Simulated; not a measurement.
A set of 12 reactions (group exchange), with CCSD(T)/CBS values in kJ/mol:

```tsv
reaction	ΔE
`CCC(O)S` + `N[SiH2][GaH2]` → `C[SiH](N)[GaH2]` + `CC(O)S`	-34.1
`N[SiH](O)[SbH2]` + `CC(C)CCl` → `N[SiH](O)CCl` + `C[CH](C)[SbH2]`	25.8
`C=[C]([GeH3])[SeH]` + `OC(F)[SiH3]` → `OC(F)([SiH3])[SeH]` + `C=[CH][GeH3]`	11.6
`[NH2][GeH2][CH2]Cl` + `[AlH2][SiH2][SiH3]` → `[AlH2][SiH]([SiH3])CCl` + `[NH2][GeH3]`	-17.2
`BCBN` + `F[SiH3]` → `BCB[SiH2]F` + NH₃	158.9
`C[SiH](O)[Si](O)(F)F` + `[CH3][AlH][OH]` → `C[CH2][AlH][OH]` + `O[SiH2][Si](O)(F)F`	71.9
`[CH3][In]([OH])[OH]` + `CC(N)S` → `[CH3][In]([NH2])[OH]` + `CC(O)S`	35.5
`C=C[SiH](F)N[SiH2]Cl` + `COC(C)=O` → `C=CCOC(C)=O` + `F[SiH2]N[SiH2]Cl`	36.7
`N=C=N[SiH2][GaH2]` + SiH₄ → `[SiH3][SiH2][GaH2]` + `N=C=N`	57.6
`CBB(C)F` + `C=O` → `CBF` + `CBC=O`	-26.8
`CCB(N)S` + `CCCCC` → `CCCCCCC` + `NBS`	34.6
`[SeH][CH]1[CH2][GeH2]1` + `N=C[SiH3]` → `N=C[SiH2][SeH]` + `[CH2]1[CH2][GeH2]1`	-107.1
```

Calculated with an electronic-structure code (gas phase, PBE0-D4/def2-TZVP geometries, no zero-point term in ΔE). CCSD(T)/CBS is the MP2 limit (def2-TZVPP, def2-QZVPP) plus CCSD(T) − MP2 in def2-TZVPP, frozen cores. This one scheme is used for every species. Functionals use def2-TZVPP. B3LYP here is the variant with VWN-RPA as its local correlation; programs differ in this. Elements past krypton have def2 core potentials. For Ga, Ge, In, Sb, Se outer-core shells are correlated without core-valence functions, which leaves a few kJ/mol of doubt a bond. Scalar relativity is left out up to krypton. Each species was taken in one conformer, which may not be the lowest. Close contacts that the SMILES don't draw, and that count in the energies: Cl···Al 2.56 Å in `[AlH2][SiH]([SiH3])CCl`.

Problem. Give the mean, mean absolute and largest difference (level minus CCSD(T)/CBS, kJ/mol) for: r2SCAN-D4, B3LYP-D4, ωB97X-V, ωB97M-V, B2PLYP, PBE, PBE0, HF/def2-TZVPP, CCSD/def2-TZVPP, CCSD(T)/def2-TZVPP, MP2/def2-QZVPP, SCS-MP2/def2-QZVPP, HF/CBS(def2), CCSD/CBS(def2). (An estimate is asked.)

Solution. The calculation gave: 
```
             level  mean  mean absolute  largest
         r2SCAN-D4  -0.8            3.5     -6.5
          B3LYP-D4   0.8            1.3      3.2
           ωB97X-V   0.0            1.2      4.1
           ωB97M-V  -0.1            2.7     -6.6
            B2PLYP   1.4            2.4      7.8
               PBE  -2.2            3.9    -19.3
              PBE0  -1.2            3.4    -13.0
     HF/def2-TZVPP   3.4            7.7     23.7
   CCSD/def2-TZVPP   1.0            2.3      5.3
CCSD(T)/def2-TZVPP   0.6            1.7      4.7
    MP2/def2-QZVPP   2.0            3.3     11.4
SCS-MP2/def2-QZVPP   2.2            3.9     14.4
      HF/CBS(def2)   3.4            7.9     25.2
    CCSD/CBS(def2)   0.5            1.1      3.7
```

The largest T1 diagnostic in the set is 0.017, for `N=C=N` (customary mark 0.02).

CCSD(T)/CBS is a level of theory with its own doubt, and the functionals carry their triple-zeta basis error, so these figures describe this set and don't rank the functionals.

Wall-clock times of runs on species here (4 to 23 atoms): PBE0-D4/def2-TZVPP single point (47 runs), 0.35 to 7 s each on 2 to 4 threads, plus one NVIDIA H100 GPU for 5 of the runs; B3LYP-D4/def2-TZVPP single point (47 runs), 0.5 to 9.5 s each on 2 to 4 threads, plus one NVIDIA H100 GPU for 5 of the runs; wB97X-V/def2-TZVPP single point (47 runs), 0.95 to 22 s each on 2 to 4 threads, plus one NVIDIA H100 GPU for 5 of the runs; CCSD(T)/def2-QZVPP single point (6 runs), 7 to 23 s each on 2 to 4 threads, plus one NVIDIA H100 GPU for one of the runs; PBE0-D4/def2-TZVP relaxation (47 runs), 2 s to 2.2 min each on 2 to 4 threads, plus one NVIDIA H100 GPU for 6 of the runs; PBE0-D4/def2-TZVP vibrational analysis (34 runs), 4 s to 5.1 min each on 2 to 4 threads, plus one NVIDIA H100 GPU for one of the runs. They ran on various AMD EPYC, Arm Neoverse and Intel Xeon processors (where recorded). Some hosts and some GPUs were shared with other jobs. The program was a development build.
